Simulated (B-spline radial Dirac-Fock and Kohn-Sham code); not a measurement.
## Scattering functions of Th⁵⁵⁺

System: thorium as Th⁵⁵⁺ in the configuration [Ar] 3d10 4s2 4p5.

Method: Dirac-Fock densities. Computed with a B-spline atomic structure program. f₀ is the Fourier transform of the spherical electron density, S the Waller-Hartree incoherent function, and s = sin θ/λ.

```csv
s (Å⁻¹),f₀,S
0,35.000,0.000
0.05,34.978,0.023
0.1,34.910,0.091
0.15,34.799,0.203
0.2,34.644,0.358
0.25,34.446,0.553
0.3,34.208,0.787
0.35,33.930,1.057
0.4,33.614,1.359
0.45,33.264,1.690
0.5,32.880,2.046
0.6,32.023,2.822
0.7,31.065,3.659
0.8,30.028,4.531
0.9,28.935,5.420
1,27.807,6.308
1.1,26.665,7.184
1.2,25.526,8.040
1.4,23.317,9.675
1.6,21.268,11.196
1.8,19.422,12.595
2,17.786,13.872
2.5,14.468,16.587
3,11.897,18.822
3.5,9.808,20.774
4,8.143,22.507
5,6.028,25.354
6,5.012,27.466
```

f₀ starts at the number of electrons, 35, and has fallen to half at s ≈ 2.04 Å⁻¹. The sum of ⟨r²⟩ over the electrons is 1.220 bohr².
